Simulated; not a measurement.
Reactions of BFH4SeSi, SMILES `FB([SiH3])[SeH]`.

Calculated with an electronic-structure code (gas phase, PBE0-D4/def2-TZVP geometries, no zero-point term in ΔE). CBS: MP2 limit from def2 TZ/QZ plus the TZ coupled-cluster correction, frozen cores. This one scheme is used for every species. DFT in def2-TZVPP. B3LYP here is the variant with VWN-RPA as its local correlation; programs differ in this. For As, Ge, Se outer-core shells are correlated without core-valence functions, which leaves a few kJ/mol of doubt a bond. Scalar relativity is left out up to krypton. One conformer a species, not always the lowest.

| reaction | B3LYP-D4 (kJ/mol) | CCSD/CBS(def2) (kJ/mol) | B2PLYP (kJ/mol) |
| --- | --- | --- | --- |
| `FB([SiH3])[SeH]` + `O[SiH](F)N[SiH3]` → `O[SiH]([SiH3])N[SiH3]` + `FB(F)[SeH]` | 9 | 18 | 16 |
| `FB([SiH3])[SeH]` + `CO[Si](C)(O)F` → `CO[Si](C)(F)[SeH]` + `OB(F)[SiH3]` | -17 | -15 | -14 |
| `FB([SiH3])[SeH]` + `C=C(F)B[SiH3]` → `C=C([SeH])B[SiH3]` + `FB(F)[SiH3]` | -110 | -117 | -113 |
| `FB([SiH3])[SeH]` + `CO[SiH2]C` → `CO[SiH](C)[SeH]` + `FB[SiH3]` | 5 | 1 | 7 |
| `FB([SiH3])[SeH]` + `F[SiH]1[CH2][GeH2]1` → `FB(F)[SeH]` + `[SiH3][SiH]1[CH2][GeH2]1` | -50 | -50 | -49 |
| `FB([SiH3])[SeH]` + `O=C([SiH3])S` → `O=C([SiH3])S[SiH3]` + `FB[SeH]` | -76 | -81 | -79 |
| `FB([SiH3])[SeH]` + `[OH][Al]([Cl])[Cl]` → `[Cl][Al]([Cl])[SeH]` + `OB(F)[SiH3]` | -57 | -58 | -56 |
| `FB([SiH3])[SeH]` + `O[AsH2]` → `[SiH3]O[AsH2]` + `FB[SeH]` | -110 | -115 | -115 |
| `FB([SiH3])[SeH]` + H₂Se → `[SeH][SeH]` + `FB[SiH3]` | 75 | 82 | 79 |
| `FB([SiH3])[SeH]` + H₂ → `FB[SiH3]` + H₂Se | 62 | 57 | 58 |

**Question.** Give the CCSD(T)/CBS values in the same order. (An estimate is asked.)

**Answer.** Computed: 16, -15, -117, 3, -51, -81, -57, -111, 85, 64 kJ/mol.

Largest T1 diagnostic: 0.017, for `O=C([SiH3])S`.

Wall-clock times of runs on species here (2 to 14 atoms): PBE0-D4/def2-TZVPP single point (25 runs), 0.05 to 8 s each on 2 to 4 threads, plus one NVIDIA H100 GPU for 4 of the runs; PBE0-D4/def2-TZVP vibrational analysis (16 runs), 0.15 s to 4.6 min each on 2 to 4 threads. They ran on various AMD EPYC, Arm Neoverse and Intel Xeon processors (where recorded). Some hosts and some GPUs were shared with other jobs. The program was a development build.
